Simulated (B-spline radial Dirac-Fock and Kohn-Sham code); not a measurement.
6s photoionisation of Mt⁴⁺ near threshold

System: the Mt⁴⁺ ion, [Rn] 5f14 6d5 (predicted ground configuration). The computed 6s threshold is 169.4 eV; without correlation, outer thresholds are uncertain by 1 to 2 eV. With an open shell the threshold is an average over the terms of the final ion.

The run's input, task.json:

```json
{"items": [{
  "Z": 109,
  "q": 4,
  "cfg": [[1, 0, 2], [2, 0, 2], [2, 1, 6], [3, 0, 2], [3, 1, 6], [3, 2, 10], [4, 0, 2], [4, 1, 6], [4, 2, 10], [4, 3, 14], [5, 0, 2], [5, 1, 6], [5, 2, 10], [5, 3, 14], [6, 0, 2], [6, 1, 6], [6, 2, 5]],
  "A": 277,
  "rrms": 6.0196,
  "do": ["binding", "quiet", "photo", "scan"],
  "hv": [30.7, 31.0, 45.6, 48.9, 109.0, 127.0, 254.0, 281.0, 555.0, 617.0, 658.0, 1340.0, 2000.0, 2140.0, 2750.0, 2980.0, 4300.0, 4800.0, 7740.0, 10800.0, 19200.0, 25900.0, 133000.0, 143000.0]
}]}
```

Launch: `python xray_run.py task.json out`

Level of theory: Dirac-Hartree-Slater photoionisation with all multipoles and Dirac-Fock thresholds; an atomic code on a B-spline grid. Interchannel coupling and autoionising resonances are not included, so magnitudes near threshold are approximate.

Q: How do σ and β run from threshold to 400 eV kinetic energy?

A: The cross section shows no minimum in this range. It is largest at the lowest energy, 0.143 Mb. β ranges from -0.70 (at 83.7 eV) to -0.12.

```
kinetic energy (eV)  σ (Mb)      β
                1.5   0.143  -0.46
                2.3   0.141  -0.46
                3.7   0.138  -0.47
                5.7   0.134  -0.49
                9.0   0.128  -0.51
               14.0   0.118  -0.54
               21.9   0.105  -0.59
               34.2  0.0904  -0.63
               53.5  0.0736  -0.68
               83.7  0.0564  -0.70
              130.9  0.0404  -0.65
              204.6  0.0272  -0.51
              319.9  0.0176  -0.28
```

Run: 6.6 s of CPU time on 1 thread of Neoverse-V2 (shared host), peak memory 0.49 GiB.
